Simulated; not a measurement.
The numbers below are computed, except where a source is named.
Species: the mendelevium ion Md16+. Configuration: [Hg] 5f5.

Level of theory: non-relativistic Kohn-Sham, LDA (Slater exchange, Perdew-Wang correlation), spin-unpolarised, spherical densities, point nucleus; relativity is left out, which matters for an element this heavy (a radial shooting solver on a logarithmic mesh with Libxc functionals).

Energy parts (hartree):
part                       energy
total                 -31945.3593
kinetic                31937.9860
electron-nucleus      -74805.4476
Hartree                11405.3964
exchange-correlation    -483.2942

Orbitals (lengths in bohr, moments of r in powers of bohr; r(90%) holds 90 % of the orbital's charge):
1s: occ. 2; eigenvalue (hartree) -4490.973; r(90%) 0.0266; <1/r> 100.4; <r^2> 0.0002992
2s: occ. 2; eigenvalue (hartree) -803.6632; r(90%) 0.0955; <1/r> 23.90; <r^2> 0.004562
2p: occ. 6; eigenvalue (hartree) -780.5491; r(90%) 0.0847; <1/r> 23.96; <r^2> 0.003340
3s: occ. 2; eigenvalue (hartree) -217.5373; r(90%) 0.224; <1/r> 9.493; <r^2> 0.02708
3p: occ. 6; eigenvalue (hartree) -205.9604; r(90%) 0.217; <1/r> 9.467; <r^2> 0.02458
3d: occ. 10; eigenvalue (hartree) -184.2552; r(90%) 0.193; <1/r> 9.430; <r^2> 0.01843
4s: occ. 2; eigenvalue (hartree) -66.03386; r(90%) 0.459; <1/r> 4.385; <r^2> 0.1176
4p: occ. 6; eigenvalue (hartree) -60.50515; r(90%) 0.461; <1/r> 4.317; <r^2> 0.1168
4d: occ. 10; eigenvalue (hartree) -50.13010; r(90%) 0.461; <1/r> 4.183; <r^2> 0.1130
4f: occ. 14; eigenvalue (hartree) -35.61970; r(90%) 0.449; <1/r> 3.984; <r^2> 0.1001
5s: occ. 2; eigenvalue (hartree) -23.19867; r(90%) 0.895; <1/r> 2.142; <r^2> 0.4551
5p: occ. 6; eigenvalue (hartree) -20.87702; r(90%) 0.926; <1/r> 2.064; <r^2> 0.4825
5d: occ. 10; eigenvalue (hartree) -16.69540; r(90%) 1.00; <1/r> 1.899; <r^2> 0.5503
5f: occ. 5; eigenvalue (hartree) -11.45266; r(90%) 1.17; <1/r> 1.607; <r^2> 0.7244
6s: occ. 2; eigenvalue (hartree) -10.84786; r(90%) 1.64; <1/r> 1.116; <r^2> 1.572

The highest occupied level is 6s at -295.19 eV. The density falls to 0.001 e/bohr^3 at r = 2.22 bohr.

Cost: the run behind this took 0.12 s (wall time) on one thread (processor not recorded).
